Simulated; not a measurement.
C2H6OSSi, SMILES `OC1(S)C[SiH2]1` at its PBE0-D4/def2-TZVP geometry, where that method's forces vanish. Charge 0, multiplicity 1.

```xyz
11

O    -1.5254    0.8299   -0.2647
C    -0.3394    0.2939    0.2207
S     0.0469    0.6494    1.9355
C    -0.0599   -1.1907   -0.1031
Si    1.0749    0.0068   -0.9534
H    -2.2504    0.4793    0.2688
H     0.2875    1.9635    1.7909
H    -0.8254   -1.6366   -0.7326
H     0.2717   -1.8364    0.7036
H     0.8666    0.2294   -2.3993
H     2.4528    0.2116   -0.4663
```

Task: What forces (eV/Å) does B3LYP-D4/def2-TZVPP give on these atoms? (Best estimate.)

Result: Computed: 
```
O1  -0.293  0.113 -0.095
C2   0.260 -0.046 -0.058
S3   0.039  0.107  0.298
C4  -0.048 -0.286 -0.031
Si5  0.173  0.076 -0.170
H6  -0.075  0.022 -0.019
H7   0.000  0.003  0.023
H8   0.049  0.005  0.065
H9  -0.039  0.030 -0.062
H10  0.027 -0.013  0.094
H11 -0.093 -0.012 -0.046
```

B3LYP here is the variant with VWN-RPA as its local correlation; programs differ in this.

Wall times of runs on this molecule (11 atoms): PBE0-D4/def2-TZVPP single point, 3.9 s; B3LYP-D4/def2-TZVPP single point, 6 s; PBE0-D4/def2-TZVP relaxation, 43 s; PBE0-D4/def2-TZVP vibrational analysis, 3.1 min. They ran on 4 threads of Arm Neoverse V2. The hosts were shared with other jobs. The program was a development build.
